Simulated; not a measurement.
`C#C[BH][ZnH]` + NH₃ → `C#CBN` + `[ZnH2]` at 700 K and 1 bar (cleavage of the B–Zn bond).

Calculated with an electronic-structure code (gas phase, PBE0-D4/def2-TZVP geometries, no zero-point term in ΔE). CBS: MP2 limit from def2 TZ/QZ plus the TZ coupled-cluster correction, frozen cores. This one scheme is used for every species. Scalar relativity is left out up to krypton. Each species was taken in one conformer, which may not be the lowest.

```tsv
species	CCSD(T)/CBS energy (Eh)	H − E (kJ/mol)	S (J/(mol·K))
`C#C[BH][ZnH]`	-1880.97729	156.6	404.7
NH₃	-56.50880	116.9	226.5
`C#CBN`	-157.99831	212.5	369.1
`[ZnH2]`	-1779.54550	57.4	237.3
```

H − E and S are ideal-gas, rigid-rotor, harmonic terms from PBE0-D4/def2-TZVP, for one conformer and one mirror image of each species. 1 Eh = 2625.50 kJ/mol, R = 8.31446 J/(mol·K).

**Question.** By hand: ΔE, ΔH, ΔS and ΔG.

**Answer.** ΔE = (-157.99831) + (-1779.54550) − (-1880.97729) − (-56.50880) = -0.05772 Eh = -151.5 kJ/mol. Δ(H − E) = 212.5 + 57.4 − 156.6 − 116.9 = -3.6, so ΔH = -155.1 kJ/mol. ΔS = 369.1 + 237.3 − 404.7 − 226.5 = -24.8 J/(mol·K). ΔG = -155.1 − 700 × (-24.8)/1000 = -137.7 kJ/mol.

**Question.** By hand: the equilibrium constant, and the temperature at which ΔG would vanish if ΔH and ΔS stayed fixed.

**Answer.** log₁₀ K = −ΔG/(RT ln 10) = 10.3. ΔG = 0 at ΔH/ΔS = 6254 K, far beyond where these terms or the molecules hold.

ΔH outweighs TΔS. A doubt of 5 kJ/mol in ΔE shifts log₁₀ K by 0.4 here. Other conformers and mirror images would add mixing entropy, several J/(mol·K) or more a flexible species. These are equilibria of isolated gas molecules and say nothing of rates. Largest T1 diagnostic: 0.016 (customary marks: 0.02 for closed shells, 0.045 for open ones).

Wall times of runs on species here (3 to 8 atoms): PBE0-D4/def2-TZVP relaxation (4 runs), 2.4 to 38 s each; PBE0-D4/def2-TZVP vibrational analysis (4 runs), 7.5 s to 1.8 min each. They ran on 2 threads of various AMD EPYC and Arm Neoverse processors (where recorded). Some hosts were shared, so the times are rough. The program was a development build.
